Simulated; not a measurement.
Start from `O[SiH2]/C=C/[SeH]` and change one atom or group (the configuration at the double bond changes too) to get `O[SiH2]/C=C\[SiH2]O`.

PBE0-D4/def2-TZVP geometries, multiplicity 1. Each molecule was computed in one conformer, which needn't be the lowest.

Scalar relativity is left out up to krypton.

| property | `O[SiH2]/C=C/[SeH]` |
| --- | --- |
| LUMO energy (B3LYP/def2-TZVPP) / eV | -0.90 |
| HOMO energy (ωB97M-V/def2-TZVPP) / eV | -8.66 |
| size of the dipole moment (B3LYP/def2-TZVPP) / D | 0.98 |
| HOMO energy (B3LYP/def2-TZVPP) / eV | -6.37 |
| HOMO–LUMO gap (B3LYP/def2-TZVPP) / eV | 5.47 |
| HOMO energy (PBE/def2-TZVPP) / eV | -5.57 |

**Question.** Give the same properties after the change, and the shifts. (Estimate.)

**Answer.** The program gave:
| property | `O[SiH2]/C=C\[SiH2]O` | shift |
| --- | --- | --- |
| LUMO energy (B3LYP/def2-TZVPP) / eV | -1.48 | -0.58 |
| HOMO energy (ωB97M-V/def2-TZVPP) / eV | -10.16 | -1.50 |
| size of the dipole moment (B3LYP/def2-TZVPP) / D | 2.90 | 1.92 |
| HOMO energy (B3LYP/def2-TZVPP) / eV | -7.75 | -1.38 |
| HOMO–LUMO gap (B3LYP/def2-TZVPP) / eV | 6.28 | 0.81 |
| HOMO energy (PBE/def2-TZVPP) / eV | -6.67 | -1.10 |

With PBE0 the HOMO falls by 1.37 eV and the LUMO falls by 0.58 eV, so the gap widens by about 0.79 eV. PBE moves the HOMO by -1.10 eV and ωB97M-V by -1.50 eV. Dipoles are sizes alone; their direction can turn.

B3LYP here is the variant with VWN-RPA as its local correlation; programs differ in this.

Spin–orbit coupling is left out; it splits and shifts lone-pair levels of the heavy atoms by tenths of an eV.

Positive LUMOs are unbound, so they and the gaps depend on the basis.

Wall-clock times of runs on species here (11 to 14 atoms): wB97M-V/def2-TZVPP single point (2 runs), 24 to 25 s each on 2 to 4 threads, plus one NVIDIA H100 GPU for one of the runs; PBE0-D4/def2-TZVPP single point (2 runs), 7 to 51 s each on 2 to 4 threads, plus one NVIDIA H100 GPU for one of the runs; PBE0-D4/def2-TZVP relaxation (2 runs), 65 to 77 s each on 2 to 4 threads, plus one NVIDIA H100 GPU for one of the runs. They ran on AMD EPYC 7R13 or Arm Neoverse N1. The hosts and some GPUs were shared with other jobs. The program was a development build.
